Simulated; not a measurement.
C2H6BrGaS (`C[CH2][Ga]([SH])[Br]`). Charge 0, multiplicity 1. The structure was optimised at the PBE0-D4/def2-TZVP level. It is one conformer, not always the lowest.

```xyz
11

C    -0.417    0.605    1.472
C    -0.222    0.988    0.011
Ga    0.329   -0.503   -1.137
S     0.647   -2.549   -0.398
Br    0.689   -0.206   -3.391
H    -1.186   -0.162    1.592
H     0.502    0.213    1.915
H    -0.722    1.469    2.070
H    -1.140    1.396   -0.423
H     0.536    1.769   -0.102
H     0.983   -3.020   -1.610
```

**Question.** What is the dipole moment at r2SCAN/def2-TZVPP? (An estimate is asked.)

**Answer.** The calculation gave: 1.91 D, with components (-0.51, 0.98, 1.56) D in this frame, pointing from negative to positive charge.

**Question.** And with PBE, B3LYP, ωB97M-V? (Estimate.)

**Answer.** Computed: PBE 1.88 D, B3LYP 1.91 D, ωB97M-V 1.89 D.

**Question.** Give the Mulliken charges with r2SCAN, PBE, B3LYP in def2-TZVPP. (Estimate.)

**Answer.** Computed: 
| atom | r2SCAN | PBE | B3LYP |
| --- | --- | --- | --- |
| C1 | -0.13 | -0.25 | -0.25 |
| C2 | -0.17 | -0.21 | -0.22 |
| Ga3 | 0.45 | 0.40 | 0.45 |
| S4 | -0.27 | -0.26 | -0.26 |
| Br5 | -0.29 | -0.28 | -0.29 |
| H6 | 0.05 | 0.09 | 0.09 |
| H7 | 0.05 | 0.09 | 0.09 |
| H8 | 0.05 | 0.09 | 0.09 |
| H9 | 0.06 | 0.09 | 0.09 |
| H10 | 0.06 | 0.09 | 0.09 |
| H11 | 0.12 | 0.13 | 0.12 |

B3LYP here is the variant with VWN-RPA as its local correlation; programs differ in this.

Wall-clock times of runs on this molecule (11 atoms): PBE0-D4/def2-TZVPP single point, 7.5 s; B97M-V/def2-TZVPP single point, 20 s; wB97M-V/def2-TZVPP single point, 25 s; PBE0-D4/def2-TZVP relaxation, 1.7 min; PBE0-D4/def2-TZVP vibrational analysis, 6.1 min. They ran on 4 threads of Arm Neoverse V1. The hosts were shared, and the program was a development build.
